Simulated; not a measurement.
# Nudged elastic band run: BBrH$_{4}$O

Input:

```yaml
crystal:
  periodic: [false, false, false]
  atoms:
    - { symbol: B, position_ang: [-0.11261, -0.528087, -0.030132] }
    - { symbol: O, position_ang: [-0.479053, 0.216996, 1.037774] }
    - { symbol: H, position_ang: [-1.163981, -0.183687, 1.585283] }
    - { symbol: H, position_ang: [0.742141, -0.067453, -0.745055] }
    - { symbol: H, position_ang: [-0.637688, -1.600885, -0.228842] }
    - { symbol: Br, position_ang: [0.697061, 3.254428, 1.956461] }
    - { symbol: H, position_ang: [0.20243, 1.964387, 1.56431] }
basis:
  gaussian: { orbitals: def2-SVP }
hamiltonian:
  xc: pbe0
neb:
  order_check: false
  images: 9
  f_tol: 0.05
  max_iterations: 60
  optimiser: fire
  climbing: immediate
  final_atoms:
    - { symbol: B, position_ang: [0.01475212, 0.35116534, 0.06168794] }
    - { symbol: O, position_ang: [-0.18398392, -0.10149846, 1.61802413] }
    - { symbol: H, position_ang: [-1.064387, 0.20110172, 1.89477741] }
    - { symbol: H, position_ang: [1.15054, 0.03142216, -0.19695862] }
    - { symbol: H, position_ang: [-0.89032518, -0.19679018, -0.52131685] }
    - { symbol: Br, position_ang: [-0.22008486, 2.35022244, 0.13610341] }
    - { symbol: H, position_ang: [0.44178884, 0.42007598, 2.14748157] }
  initial_path:
    images:
      - { positions_ang: [[-0.11261, -0.528087, -0.030132], [-0.479053, 0.216996, 1.037774], [-1.163981, -0.183687, 1.585283], [0.742141, -0.067453, -0.745055], [-0.637688, -1.600885, -0.228842], [0.697061, 3.254428, 1.956461], [0.20243, 1.964387, 1.56431]] }
      - { positions_ang: [[-0.07397404, -0.43738365, -0.01062186], [-0.4130971, 0.19455495, 1.1908399], [-1.15193616, -0.17154185, 1.67663967], [0.82959008, -0.08503169, -0.67245633], [-0.68271866, -1.30372131, -0.3144057], [0.58985253, 3.04448334, 1.6833238], [0.15058336, 1.81433921, 1.58647952]] }
      - { positions_ang: [[-0.03533807, -0.3466803, 0.00888828], [-0.3471412, 0.17211391, 1.3439058], [-1.13989133, -0.1593967, 1.76799634], [0.91703915, -0.10261037, -0.59985767], [-0.72774933, -1.00655762, -0.39996941], [0.48264405, 2.83453867, 1.41018661], [0.09873673, 1.66429141, 1.60864904]] }
      - { positions_ang: [[0.00329789, -0.25597694, 0.02839843], [-0.28118531, 0.14967286, 1.4969717], [-1.12784649, -0.14725156, 1.85935302], [1.00448823, -0.12018906, -0.527259], [-0.77277999, -0.70939393, -0.48553311], [0.37543558, 2.62459401, 1.13704941], [0.04689009, 1.51424362, 1.63081856]] }
      - { positions_ang: [[0.04193385, -0.16527359, 0.04790857], [-0.21522941, 0.12723181, 1.6500376], [-1.11580165, -0.13510641, 1.95070969], [1.09193731, -0.13776774, -0.45466033], [-0.81781066, -0.41223024, -0.57109681], [0.2682271, 2.41464935, 0.86391221], [-0.00495654, 1.36419582, 1.65298808]] }
      - { positions_ang: [[0.08056982, -0.07457024, 0.06741871], [-0.14927351, 0.10479076, 1.80310349], [-1.10375682, -0.12296126, 2.04206636], [1.17938638, -0.15534643, -0.38206167], [-0.86284132, -0.11506655, -0.65666052], [0.16101863, 2.20470469, 0.59077502], [-0.05680318, 1.21414803, 1.6751576]] }
      - { positions_ang: [[0.06740628, 0.01057688, 0.06627255], [-0.15621559, 0.06353292, 1.76608762], [-1.09588285, -0.05814866, 2.01260857], [1.17361711, -0.11799271, -0.34504106], [-0.86833809, -0.13141127, -0.62959178], [0.08479793, 2.23380824, 0.4998407], [0.04291523, 1.05533362, 1.76962239]] }
      - { positions_ang: [[0.05424274, 0.09572399, 0.0651264], [-0.16315768, 0.02227507, 1.72907175], [-1.08800889, 0.00666393, 1.98315078], [1.16784783, -0.08063899, -0.30802045], [-0.87383486, -0.147756, -0.60252305], [0.00857723, 2.26291179, 0.40890638], [0.14263363, 0.89651921, 1.86408719]] }
      - { positions_ang: [[0.0410792, 0.18087111, 0.06398025], [-0.17009976, -0.01898277, 1.69205588], [-1.08013493, 0.07147653, 1.95369299], [1.16207855, -0.04328528, -0.27099984], [-0.87933163, -0.16410073, -0.57545431], [-0.06764347, 2.29201534, 0.31797206], [0.24235203, 0.7377048, 1.95855198]] }
      - { positions_ang: [[0.02791566, 0.26601822, 0.06283409], [-0.17704184, -0.06024062, 1.65504], [-1.07226096, 0.13628912, 1.9242352], [1.15630927, -0.00593156, -0.23397923], [-0.8848284, -0.18044546, -0.54838558], [-0.14386417, 2.32111889, 0.22703773], [0.34207044, 0.57889039, 2.05301678]] }
      - { positions_ang: [[0.01475212, 0.35116534, 0.06168794], [-0.18398392, -0.10149846, 1.61802413], [-1.064387, 0.20110172, 1.89477741], [1.15054, 0.03142216, -0.19695862], [-0.89032518, -0.19679018, -0.52131685], [-0.22008486, 2.35022244, 0.13610341], [0.44178884, 0.42007598, 2.14748157]] }
```

Run as:

```bash
$ dft run input.yaml --threads 1 --pin off --max-ram 2048MiB --backend cpu --events-out ev --progress --plain --runs-dir out
```

Output, in part (warnings, iteration lines, the closing report on the highest movable image, with atoms numbered from 0):

```
NEB end point (image 0): max|allowed force component| = 3.031e-3 eV/Å (the criterion of neb.relax_end_points is 1.000e-2)
NEB end point (image 10): max|allowed force component| = 5.925e-3 eV/Å (the criterion of neb.relax_end_points is 1.000e-2)
NEB iter   1: max|band force component| = 8.452e0 eV/Å  barrier→ = 2.6651 eV  barrier← = 2.6297 eV  CI = image 4  Δτ_max = 0.1364 Å  (256 SCF iters)
NEB iter   2: max|band force component| = 2.107e0 eV/Å  barrier→ = 1.4653 eV  barrier← = 1.4299 eV  CI = image 5  Δτ_max = 0.0421 Å  (265 SCF iters)
NEB iter   3: max|band force component| = 1.765e0 eV/Å  barrier→ = 1.1860 eV  barrier← = 1.1506 eV  CI = image 5  Δτ_max = 0.0264 Å  (254 SCF iters)
NEB iter   4: max|band force component| = 1.327e0 eV/Å  barrier→ = 1.0288 eV  barrier← = 0.9934 eV  CI = image 5  Δτ_max = 0.0211 Å  (260 SCF iters)
NEB iter   5: max|band force component| = 1.105e0 eV/Å  barrier→ = 0.9303 eV  barrier← = 0.8949 eV  CI = image 5  Δτ_max = 0.0165 Å  (262 SCF iters)
NEB iter   6: max|band force component| = 1.015e0 eV/Å  barrier→ = 0.8653 eV  barrier← = 0.8299 eV  CI = image 5  Δτ_max = 0.0330 Å  (256 SCF iters)
NEB iter   7: max|band force component| = 8.635e-1 eV/Å  barrier→ = 0.7815 eV  barrier← = 0.7461 eV  CI = image 5  Δτ_max = 0.0477 Å  (249 SCF iters)
NEB iter   8: max|band force component| = 6.758e-1 eV/Å  barrier→ = 0.7401 eV  barrier← = 0.7047 eV  CI = image 5  Δτ_max = 0.0565 Å  (261 SCF iters)
NEB iter   9: max|band force component| = 7.934e-1 eV/Å  barrier→ = 0.7661 eV  barrier← = 0.7307 eV  CI = image 5  Δτ_max = 0.0585 Å  (260 SCF iters)
NEB iter  10: max|band force component| = 7.605e-1 eV/Å  barrier→ = 0.8327 eV  barrier← = 0.7974 eV  CI = image 5  Δτ_max = 0.0129 Å  (259 SCF iters)
NEB iter  11: max|band force component| = 6.648e-1 eV/Å  barrier→ = 0.8268 eV  barrier← = 0.7914 eV  CI = image 5  Δτ_max = 0.0099 Å  (242 SCF iters)
NEB iter  12: max|band force component| = 5.866e-1 eV/Å  barrier→ = 0.8250 eV  barrier← = 0.7896 eV  CI = image 5  Δτ_max = 0.0088 Å  (232 SCF iters)
NEB iter  13: max|band force component| = 5.086e-1 eV/Å  barrier→ = 0.8246 eV  barrier← = 0.7892 eV  CI = image 5  Δτ_max = 0.0076 Å  (226 SCF iters)
NEB iter  14: max|band force component| = 4.420e-1 eV/Å  barrier→ = 0.8245 eV  barrier← = 0.7892 eV  CI = image 5  Δτ_max = 0.0067 Å  (210 SCF iters)
NEB iter  15: max|band force component| = 3.812e-1 eV/Å  barrier→ = 0.8244 eV  barrier← = 0.7890 eV  CI = image 5  Δτ_max = 0.0124 Å  (205 SCF iters)
NEB iter  16: max|band force component| = 3.226e-1 eV/Å  barrier→ = 0.8234 eV  barrier← = 0.7880 eV  CI = image 5  Δτ_max = 0.0166 Å  (221 SCF iters)
NEB iter  17: max|band force component| = 3.022e-1 eV/Å  barrier→ = 0.8201 eV  barrier← = 0.7847 eV  CI = image 5  Δτ_max = 0.0211 Å  (241 SCF iters)
NEB iter  18: max|band force component| = 2.686e-1 eV/Å  barrier→ = 0.8123 eV  barrier← = 0.7769 eV  CI = image 5  Δτ_max = 0.0245 Å  (245 SCF iters)
NEB iter  19: max|band force component| = 2.170e-1 eV/Å  barrier→ = 0.7993 eV  barrier← = 0.7639 eV  CI = image 5  Δτ_max = 0.0258 Å  (250 SCF iters)
NEB iter  20: max|band force component| = 3.032e-1 eV/Å  barrier→ = 0.7838 eV  barrier← = 0.7484 eV  CI = image 5  Δτ_max = 0.0051 Å  (247 SCF iters)
NEB iter  21: max|band force component| = 2.639e-1 eV/Å  barrier→ = 0.7837 eV  barrier← = 0.7483 eV  CI = image 5  Δτ_max = 0.0099 Å  (192 SCF iters)
NEB iter  22: max|band force component| = 1.988e-1 eV/Å  barrier→ = 0.7837 eV  barrier← = 0.7483 eV  CI = image 5  Δτ_max = 0.0141 Å  (201 SCF iters)
NEB iter  23: max|band force component| = 1.890e-1 eV/Å  barrier→ = 0.7838 eV  barrier← = 0.7484 eV  CI = image 5  Δτ_max = 0.0172 Å  (213 SCF iters)
NEB iter  24: max|band force component| = 1.668e-1 eV/Å  barrier→ = 0.7832 eV  barrier← = 0.7478 eV  CI = image 5  Δτ_max = 0.0187 Å  (222 SCF iters)
NEB iter  25: max|band force component| = 1.307e-1 eV/Å  barrier→ = 0.7812 eV  barrier← = 0.7458 eV  CI = image 5  Δτ_max = 0.0022 Å  (224 SCF iters)
NEB iter  26: max|band force component| = 1.215e-1 eV/Å  barrier→ = 0.7806 eV  barrier← = 0.7452 eV  CI = image 5  Δτ_max = 0.0019 Å  (181 SCF iters)
NEB iter  27: max|band force component| = 1.138e-1 eV/Å  barrier→ = 0.7801 eV  barrier← = 0.7447 eV  CI = image 5  Δτ_max = 0.0034 Å  (174 SCF iters)
NEB iter  28: max|band force component| = 1.010e-1 eV/Å  barrier→ = 0.7793 eV  barrier← = 0.7439 eV  CI = image 5  Δτ_max = 0.0049 Å  (186 SCF iters)
NEB iter  29: max|band force component| = 8.617e-2 eV/Å  barrier→ = 0.7784 eV  barrier← = 0.7430 eV  CI = image 5  Δτ_max = 0.0060 Å  (199 SCF iters)
NEB iter  30: max|band force component| = 8.303e-2 eV/Å  barrier→ = 0.7774 eV  barrier← = 0.7421 eV  CI = image 5  Δτ_max = 0.0069 Å  (201 SCF iters)
NEB iter  31: max|band force component| = 8.038e-2 eV/Å  barrier→ = 0.7765 eV  barrier← = 0.7411 eV  CI = image 5  Δτ_max = 0.0076 Å  (199 SCF iters)
NEB iter  32: max|band force component| = 8.456e-2 eV/Å  barrier→ = 0.7756 eV  barrier← = 0.7402 eV  CI = image 5  Δτ_max = 0.0095 Å  (201 SCF iters)
NEB iter  33: max|band force component| = 7.359e-2 eV/Å  barrier→ = 0.7746 eV  barrier← = 0.7392 eV  CI = image 5  Δτ_max = 0.0115 Å  (201 SCF iters)
NEB iter  34: max|band force component| = 1.341e-1 eV/Å  barrier→ = 0.7738 eV  barrier← = 0.7384 eV  CI = image 5  Δτ_max = 0.0133 Å  (207 SCF iters)
NEB iter  35: max|band force component| = 2.643e-1 eV/Å  barrier→ = 0.7734 eV  barrier← = 0.7380 eV  CI = image 5  Δτ_max = 0.0096 Å  (236 SCF iters)
NEB iter  36: max|band force component| = 5.884e-1 eV/Å  barrier→ = 0.7734 eV  barrier← = 0.7380 eV  CI = image 5  Δτ_max = 0.0049 Å  (197 SCF iters)
NEB iter  37: max|band force component| = 1.322e-1 eV/Å  barrier→ = 0.7734 eV  barrier← = 0.7380 eV  CI = image 5  Δτ_max = 0.0058 Å  (184 SCF iters)
NEB iter  38: max|band force component| = 3.855e-1 eV/Å  barrier→ = 0.7734 eV  barrier← = 0.7380 eV  CI = image 5  Δτ_max = 0.0009 Å  (192 SCF iters)
NEB iter  39: max|band force component| = 3.132e-1 eV/Å  barrier→ = 0.7734 eV  barrier← = 0.7380 eV  CI = image 5  Δτ_max = 0.0015 Å  (160 SCF iters)
NEB iter  40: max|band force component| = 1.804e-1 eV/Å  barrier→ = 0.7734 eV  barrier← = 0.7380 eV  CI = image 5  Δτ_max = 0.0019 Å  (164 SCF iters)
NEB iter  41: max|band force component| = 4.923e-2 eV/Å  barrier→ = 0.7733 eV  barrier← = 0.7380 eV  CI = image 5  Δτ_max = 0.0000 Å  (387 SCF iters)
Total energy: -72813.05353805 eV, -2675.8303630631 hartree
Atom 0 at     0.033459     0.015964     0.185001 Å, force     0.002388    -0.022931     0.006864 eV/Å
Atom 1 at    -0.145910    -0.079682     1.638281 Å, force    -0.002011    -0.002061     0.005845 eV/Å
Atom 2 at    -1.077615    -0.185177     1.871794 Å, force     0.002918    -0.016740    -0.001363 eV/Å
Atom 3 at     1.157116    -0.180793    -0.184181 Å, force    -0.000108    -0.002257    -0.012529 eV/Å
Atom 4 at    -0.942546    -0.156820    -0.499394 Å, force    -0.000029     0.009337     0.000418 eV/Å
Atom 5 at     0.168346     2.433563     0.526122 Å, force     0.010551     0.006293     0.002066 eV/Å
Atom 6 at     0.055451     1.208645     1.602175 Å, force    -0.013709     0.028359    -0.001302 eV/Å
Dipole moment:    -0.365477    -0.317730     0.326422 e Å
```

The forces met the threshold. Another band between the same ends (9 images) ends at a top of the same energy, where a vibrational analysis finds 1 clearly imaginary mode. The orbitals stay closed-shell, which can raise the energy where a bond breaks towards radicals; this wasn't checked here.

Final band (atoms are numbered from 1 in the order of the input):

```
image  path coordinate (Å)  energy (eV)  Br6–H7 (Å)  B1–Br6 (Å)  O2–H7 (Å)
    0                 0.00         0.00        1.44        4.35       1.95
    1                 0.61         0.01        1.44        4.09       1.89
    2                 1.22         0.05        1.44        3.82       1.93
    3                 1.85         0.10        1.43        3.50       2.00
    4                 2.48         0.24        1.44        3.00       1.88
    5                 3.11         0.77        1.63        2.45       1.30
    6                 3.42         0.45        1.89        2.24       1.06
    7                 3.73         0.14        2.19        2.07       0.99
    8                 4.04         0.06        2.51        2.02       0.98
    9                 4.36         0.04        2.69        2.02       0.97
   10                 4.68         0.04        2.87        2.01       0.97
```

Run time: 6.8 min on 1 thread of AMD EPYC 9R45 96-Core Processor (Zen 5) (shared host), peak memory 0.21 GiB.
